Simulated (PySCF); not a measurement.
CH$_{2}$Cl, charge +1, singlet, geometry from GFN2-xTB (a state made from the parent by changing its charge). Base run: B3LYP/6-31G* (PySCF).

PySCF was given this input:
```python
from pyscf import gto, scf, dft, solvent

mol = gto.Mole()
mol.atom = '''
    C    -1.02229646    0.02706905   -0.03986814
    Cl    0.54824871   -0.01451690    0.02138094
    H    -1.56824625    0.97912151   -0.06648374
    H    -1.61820314   -0.89474857   -0.05778336
'''
mol.basis = '6-31g*'
mol.charge = 1
mol.verbose = 4
mol.build()

mf = dft.RKS(mol)
mf.xc = 'b3lyp'
mf.kernel()
```

Each row names what was changed in the base input (with any setting that the change needs).

```json
[
 {"change": "base", "ΔE vs base (kcal/mol)": "0.000", "HOMO-LUMO gap (eV)": "5.15"},
 {"change": "model = ddCOSMO; solvent = methanol", "ΔE vs base (kcal/mol)": "-64.8", "HOMO-LUMO gap (eV)": "5.24"},
 {"change": "model = IEF-PCM; solvent = methanol; r_probe = 0.5", "ΔE vs base (kcal/mol)": "-55.38", "HOMO-LUMO gap (eV)": "5.20"},
 {"change": "model = IEF-PCM; solvent = methanol", "ΔE vs base (kcal/mol)": "-68.5", "HOMO-LUMO gap (eV)": "5.26"},
 {"change": "model = IEF-PCM; solvent = methanol; lebedev_order = 11", "ΔE vs base (kcal/mol)": "-68.1", "HOMO-LUMO gap (eV)": "5.26"},
 {"change": "model = C-PCM; solvent = methanol", "ΔE vs base (kcal/mol)": "-68.5", "HOMO-LUMO gap (eV)": "5.26"},
 {"change": "model = IEF-PCM; solvent = methanol; vdw_scale = 1.4", "ΔE vs base (kcal/mol)": "-59.46", "HOMO-LUMO gap (eV)": "5.22"},
 {"change": "model = IEF-PCM; solvent = water", "ΔE vs base (kcal/mol)": "-69.7", "HOMO-LUMO gap (eV)": "5.26"},
 {"change": "model = IEF-PCM; solvent = tetrahydrofuran", "ΔE vs base (kcal/mol)": "-61.06", "HOMO-LUMO gap (eV)": "5.24"},
 {"change": "model = IEF-PCM; solvent = toluene", "ΔE vs base (kcal/mol)": "-40.74", "HOMO-LUMO gap (eV)": "5.20"},
 {"change": "model = IEF-PCM; solvent = methanol; vdw_scale = 1.1", "ΔE vs base (kcal/mol)": "-74.6", "HOMO-LUMO gap (eV)": "5.29"},
 {"change": "model = IEF-PCM; solvent = methanol; vdw_scale = 1.0", "ΔE vs base (kcal/mol)": "-82.6", "HOMO-LUMO gap (eV)": "5.33"}
]
```

The base is the gas phase, so ΔE is the electrostatic part of solvation at a fixed geometry, without cavity and dispersion terms.
